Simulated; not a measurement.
Born–Oppenheimer molecular dynamics of BrClH₄Sn (7 atoms, charge 0, multiplicity 1). It starts at the highest image of a converged band. Of that band: Neighbouring images differ by up to 1.5 eV, so the band resolves the path poorly. A vibrational analysis at the climbing image gives one clearly imaginary mode, 1034i cm⁻¹: a first-order saddle point.

Computed with an electronic-structure code, RKS B3LYP-D4/def2-SVP.

```json
{
 "ensemble": "NVE (velocity Verlet)",
 "time step": "0.5 fs",
 "steps asked": "200",
 "starting velocities drawn for": "300 K",
 "seed": "5358"
}
```

First frame:

```xyz
7
Properties=species:S:1:pos:R:3
Sn 0.203 0.140 -0.125
H -0.378 0.170 1.765
Cl 2.347 -0.161 -1.080
H -0.717 1.376 -0.850
H -0.394 -1.475 -0.208
Br 1.435 2.165 1.711
H 0.212 0.914 1.972
```

**Question.** What does the run give?

**Answer.** All steps were run.

```
steps done                                               : 200
time covered                                             : 100 fs
mean temperature over the second half                    : 1611 K
spread of the potential energy over the second half      : 18.9 meV per atom
mean potential energy of the second half above the start : -121.1 meV per atom
```

The conserved energy stayed within 0.29 meV per atom of its start (net change 0.17 meV per atom), so the integration is sound. The kinetic energy rose, since the run started high on the potential surface and went downhill. It ends in pieces (BrH + ClH3Sn), so much of that is their flight and rotation, not heat. A run of 0.1 ps of so small a system gives no equilibrium averages. The orbitals stay closed-shell, which can raise the energy where a bond breaks towards radicals; this wasn't checked here.

**Question.** What happens to the structure?

**Answer.** Between its relaxed ends the band would form Sn1–Br6, H2–H7 and break Sn1–H2, Br6–H7. These pairs go: Sn1–Br6 3.00 → 3.83 Å, H2–H7 0.97 → 5.07 Å, Sn1–H2 1.98 → 1.79 Å, Br6–H7 1.77 → 1.34 Å. In the last frame they stand as before the step (other bonds may differ from the relaxed reactants and products). It ends as BrH + ClH3Sn. Pairs count as bonded within 1.25 times the sum of covalent radii (0.12 Å more for H–H). The details hang on the random start.

**Question.** How do temperature and energy run in time?

**Answer.** 
| time (fs) | T (K) | potential energy less start (eV) | conserved less start (meV/atom) |
| --- | --- | --- | --- |
| 0 | 300 | 0.000 | 0.00 |
| 5 | 189 | 0.072 | 0.03 |
| 10 | 131 | 0.109 | 0.04 |
| 15 | 363 | -0.040 | 0.03 |
| 20 | 448 | -0.095 | 0.16 |
| 25 | 694 | -0.254 | 0.02 |
| 30 | 1120 | -0.531 | -0.18 |
| 35 | 1256 | -0.619 | -0.16 |
| 40 | 1071 | -0.498 | 0.10 |
| 45 | 1515 | -0.787 | -0.18 |
| 50 | 1470 | -0.757 | -0.13 |
| 55 | 1424 | -0.726 | -0.05 |
| 60 | 1309 | -0.651 | 0.22 |
| 65 | 1377 | -0.696 | 0.04 |
| 70 | 1679 | -0.893 | -0.19 |
| 75 | 1706 | -0.910 | -0.17 |
| 80 | 1531 | -0.795 | 0.05 |
| 85 | 1725 | -0.921 | -0.05 |
| 90 | 1952 | -1.069 | -0.20 |
| 95 | 1749 | -0.937 | 0.02 |
| 100 | 1845 | -0.997 | 0.17 |

The run took 8.1 min on 2 threads of Arm Neoverse V2, with other jobs on the host, peak memory 0.23 GiB.
